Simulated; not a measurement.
Kinetic energies: the exact non-interacting value of the Kohn-Sham orbitals and orbital-free approximations, in hartree. Species: Ra [Rn] 7s2; Rf3+ [Rn] 5f14 7s1; S5+ [Ne] 3s1; Tl2+ [Xe] 4f14 5d10 6s1. Calculated with a radial shooting solver on a logarithmic mesh with Libxc functionals: non-relativistic Kohn-Sham, PBE, spin-polarised, spherical densities, point nucleus. Every spin shell is full or empty, so the densities are truly spherical. Functionals are evaluated on that one density, not self-consistently.

functional         Ra     Rf3+      S5+     Tl2+
exact         23093.3  34334.0  390.651  18960.3
Thomas-Fermi    22063    32882   362.22    18089
TF + vW         29979    44006   604.75    24773
TF + vW/5       23646    35107   410.72    19426
LC94            23103    34349   391.73    18964
APBEK           23108    34353   392.20    18969
revAPBEK        23138    34394   393.67    18995
Perdew 92       22944    34120   389.22    18833
Thakkar         22911    34046   390.96    18812
Pearson         22910    34075   384.70    18802
Ernzerhof       22989    34181   392.04    18871

Time and hardware: 4 timed runs behind this took 0.13 to 0.39 s of wall time each, on one thread (processor not recorded).
